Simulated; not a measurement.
Compare A (`FC1=[CH][SnH2][CH2]1`) with its isomer B (`C=C=[C](F)[SnH3]`).

Isolated molecules relaxed with PBE0-D4/def2-TZVP; ΔE leaves out vibrations. CCSD(T)/CBS adds triple-zeta CCSD(T) − MP2 to the extrapolated MP2 energy (def2 sets, frozen cores). Functionals use def2-TZVPP. B3LYP here is the variant with VWN-RPA as its local correlation; programs differ in this. def2 core potentials past Kr. For Sn outer-core shells are correlated without core-valence functions, which leaves a few kJ/mol of doubt a bond.

Task: Which isomer does CCSD(T)/CBS put lower? Give the gap. (Best estimate.)

Result: the program gave: A, by 27.1 kcal/mol.

Task: Give E(B) − E(A) in kcal/mol with CCSD(T)/def2-TZVPP, ωB97M-V, B2PLYP, MP2/def2-TZVPP, HF/def2-TZVPP, CCSD/def2-TZVPP, B3LYP-D4. (Best estimate.)

Result: the program gave: CCSD(T)/def2-TZVPP 25.4, ωB97M-V 24.5, B2PLYP 22.6, MP2/def2-TZVPP 29.5, HF/def2-TZVPP 19.8, CCSD/def2-TZVPP 25.0, B3LYP-D4 19.6. None reverses the order clearly.

Largest T1 diagnostic: 0.014.

The D4 term adds +0.7 kcal/mol with B3LYP and +0.3 kcal/mol with PBE0; it sums over pairs of atoms, weighted by their polarisabilities, and B3LYP, whose exchange is more repulsive, gets the larger term. In def2-TZVPP, CCSD(T) changes the Hartree–Fock value by +5.6 kcal/mol (the triples alone add +0.5 kcal/mol) and MP2 changes it by +9.7 kcal/mol.

Wall-clock times of runs on species here (10 atoms): PBE0-D4/def2-TZVPP single point (2 runs), 1.9 to 2.7 s each; B3LYP-D4/def2-TZVPP single point (2 runs), 2.4 to 4.3 s each; PBE0-D4/def2-TZVP relaxation (2 runs), 20 to 50 s each; CCSD(T)/def2-TZVPP single point (2 runs), 67 s to 3.2 min each. They ran on 4 threads of AMD EPYC 9R45 or Arm Neoverse V2. The hosts were shared, so the times are rough. The program was a development build.
